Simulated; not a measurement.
Consider the redistribution: `[BH2][Zn][F]` + `ClC[SiH2][GeH3]` → `B[SiH2][GeH3]` + `[F][Zn][CH2]Cl`.

Isolated molecules relaxed with PBE0-D4/def2-TZVP; ΔE leaves out vibrations. CCSD(T)/CBS adds triple-zeta CCSD(T) − MP2 to the extrapolated MP2 energy (def2 sets, frozen cores). Functionals use def2-TZVPP. For Ge outer-core shells are correlated without core-valence functions, which leaves a few kJ/mol of doubt a bond. Scalar relativity is left out up to krypton. Each species was taken in one conformer, which may not be the lowest.

```
             level  ΔE (kcal/mol)
            B2PLYP            3.7
               PBE            1.9
            r2SCAN            2.8
     HF/def2-TZVPP            4.6
   CCSD/def2-TZVPP            3.8
CCSD(T)/def2-TZVPP            3.6
      HF/CBS(def2)            4.4
    CCSD/CBS(def2)            4.0
```

What does CCSD(T)/CBS give? (An estimate is asked.)

Computed: +3.8 kcal/mol. The listed levels differ from it by -0.1, -1.9, -1.0, 0.8, 0.0, -0.2, 0.6, 0.2 kcal/mol.

Largest T1 diagnostic among the species: 0.016.

The D4 term adds +1.0 kcal/mol with B3LYP and +0.6 kcal/mol with PBE0; it sums over pairs of atoms, weighted by their polarisabilities, and B3LYP, whose exchange is more repulsive, gets the larger term.

B3LYP here is the variant with VWN-RPA as its local correlation; programs differ in this.

CCSD(T)/CBS has its own doubt, a few kJ/mol and more with outer-core shells, so smaller differences from it don't rank the levels.

Wall times of runs on species here (5 to 11 atoms): PBE0-D4/def2-TZVPP single point (4 runs), 1.4 to 4.4 s each; PBE0-D4/def2-TZVP relaxation (4 runs), 10 to 39 s each; PBE0-D4/def2-TZVP vibrational analysis (3 runs), 37 s to 2.6 min each; CCSD(T)/def2-TZVPP single point (2 runs), 1.9 to 3.8 min each. They ran on 2 to 4 threads of Arm Neoverse V1 or Arm Neoverse V2. The hosts were shared with other jobs. The program was a development build.
